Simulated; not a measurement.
C2H8N2, charge -1, doublet, at the geometry of the source list (a state made from the parent by changing its charge; the spin is typed, not shown lowest) (a gas-phase anion, which may not be bound at this level); WB97X/6-31G* in the program.

This input is right and runs as meant.

The input:
Input:
```yaml
crystal:
  periodic: [false, false, false]
  atoms:
    - {symbol: N, position_ang: [1.81950000, 0.32830000, -0.22850000]}
    - {symbol: C, position_ang: [0.58870000, 0.06660000, 0.49630000]}
    - {symbol: C, position_ang: [-0.52930000, -0.28720000, -0.48430000]}
    - {symbol: N, position_ang: [-1.74500000, -0.60500000, 0.24350000]}
    - {symbol: H, position_ang: [2.57600000, 0.52730000, 0.41560000]}
    - {symbol: H, position_ang: [1.70680000, 1.13510000, -0.83450000]}
    - {symbol: H, position_ang: [0.25620000, 0.91600000, 1.12030000]}
    - {symbol: H, position_ang: [0.75780000, -0.78560000, 1.15790000]}
    - {symbol: H, position_ang: [-0.23140000, -1.17120000, -1.05210000]}
    - {symbol: H, position_ang: [-0.64970000, 0.54680000, -1.19940000]}
    - {symbol: H, position_ang: [-2.48190000, -0.87720000, -0.39670000]}
    - {symbol: H, position_ang: [-2.06750000, 0.20610000, 0.76200000]}
basis:
  gaussian:
    orbitals: 6-31G*
hamiltonian:
  xc: {name: wB97X}
total_charge: -1
magnetization: {spin_polarized: true, initial_magnetization: 1}
```

It converges to -190.27650 Eh.

Edit:
```diff
 crystal:
-  periodic: [false, false, false]
+  periodic: [true, true, true]
   atoms:
```

Task: What does the program do after this edit?

Result: periodic was left true beside a Gaussian basis. The program stops before any SCF cycle: `Error: YAML parse error: error: line 2 column 3: crystal: missing field 'lattice' (a structure is typed as 'lattice' and 'atoms', a molecule's as 'atoms' in Å alone, or read from a run's directory, 'checkpoint')`.

Edit:
```diff
 crystal:
-  periodic: [false, false, false]
   atoms:
```

Task: What happens when this is run?

Result: periodic was left out. The program stops before any SCF cycle: `Error: YAML parse error: error: line 2 column 3: crystal: missing field 'lattice' (a structure is typed as 'lattice' and 'atoms', a molecule's as 'atoms' in Å alone, or read from a run's directory, 'checkpoint')`.

Edit:
Input:
```diff
   atoms:
-    - {symbol: N, position_ang: [1.81950000, 0.32830000, -0.22850000]}
-    - {symbol: C, position_ang: [0.58870000, 0.06660000, 0.49630000]}
-    - {symbol: C, position_ang: [-0.52930000, -0.28720000, -0.48430000]}
-    - {symbol: N, position_ang: [-1.74500000, -0.60500000, 0.24350000]}
-    - {symbol: H, position_ang: [2.57600000, 0.52730000, 0.41560000]}
-    - {symbol: H, position_ang: [1.70680000, 1.13510000, -0.83450000]}
-    - {symbol: H, position_ang: [0.25620000, 0.91600000, 1.12030000]}
-    - {symbol: H, position_ang: [0.75780000, -0.78560000, 1.15790000]}
-    - {symbol: H, position_ang: [-0.23140000, -1.17120000, -1.05210000]}
-    - {symbol: H, position_ang: [-0.64970000, 0.54680000, -1.19940000]}
-    - {symbol: H, position_ang: [-2.48190000, -0.87720000, -0.39670000]}
-    - {symbol: H, position_ang: [-2.06750000, 0.20610000, 0.76200000]}
+    - {symbol: N, position_ang: [3.43835668, 0.62039709, -0.43180242]}
+    - {symbol: C, position_ang: [1.11248177, 0.12585576, 0.93787108]}
+    - {symbol: C, position_ang: [-1.00023204, -0.54272934, -0.91519436]}
+    - {symbol: N, position_ang: [-3.29757209, -1.14328431, 0.46014831]}
+    - {symbol: H, position_ang: [4.86793450, 0.99645259, 0.78537018]}
+    - {symbol: H, position_ang: [3.22538455, 2.14502812, -1.57697645]}
+    - {symbol: H, position_ang: [0.48414783, 1.73098913, 2.11706018]}
+    - {symbol: H, position_ang: [1.43203446, -1.48456884, 2.18811388]}
+    - {symbol: H, position_ang: [-0.43728263, -2.21324724, -1.98818086]}
+    - {symbol: H, position_ang: [-1.22775506, 1.03330224, -2.26653751]}
+    - {symbol: H, position_ang: [-4.69011127, -1.65766776, -0.74965435]}
+    - {symbol: H, position_ang: [-3.90700876, 0.38947255, 1.43997131]}
 basis:
```

Task: What happens when this is run?

Result: Coordinates in bohr were typed under position_ang. The run ends without an error, but with the wrong result: -189.08637 Eh against -190.27650 Eh for the correct input (746.8 kcal/mol). Signs: <S^2> 5.71 in place of 0.75.

Edit:
```diff
-    - {symbol: H, position_ang: [0.25620000, 0.91600000, 1.12030000]}
+    - {symbol: H, position_ang: [0.48895000, 0.32142000, 0.68350000]}
```

Task: Predict the outcome of the edited job.

Result: Two atoms were placed far too close. The run ends without an error, but with the wrong result: -187.43558 Eh against -190.27650 Eh for the correct input (2.84 Eh).
